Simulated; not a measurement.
Polarisabilities and homonuclear dispersion coefficients (atomic units). Calculated with a radial shooting solver on a logarithmic mesh with Libxc functionals: non-relativistic Kohn-Sham, PBE, spin-polarised, spherical densities, point nucleus; open shells are filled with parallel spins first (spin-orbit coupling, left out, can overturn this in heavy ions). Response by self-consistent Sternheimer equations with the Hartree and adiabatic LDA kernel. For heavy and open-shell atoms this level of theory can miss by tens of per cent. "Uncoupled" leaves out the induced potential. Quadrupole and octupole values are given only where no p, d or f shell is open.

species,configuration,alpha1 (bohr^3),"alpha1, uncoupled",C6,recommended alpha1
P+,[Ne] 3s2 3p2,14.34,23.23,73.55,-
Hs3+,[Rn] 5f14 6d4 7s1,23.34,37.75,158.2,-
Rn+,[Hg] 6p5,23.73,41.05,245.8,-
Pb,[Hg] 6p2,69.78,108.6,854.8,47 +/- 3
Ni+,[Ar] 3d9,9.292,12.42,32.27,-
Ru,[Kr] 4d7 5s1,67.54,109.9,629.3,72 +/- 10

Recommended values: Schwerdtfeger and Nagle, table of static dipole polarisabilities (2023 update), measured or computed.

Beside tabulated values, note that relativity, absent from the non-relativistic runs, is large for the heavy elements.

Time and hardware: 6 timed runs behind this needed 0.9 to 4.5 s of wall time each (median 2.3 s), on one thread (processor not recorded).
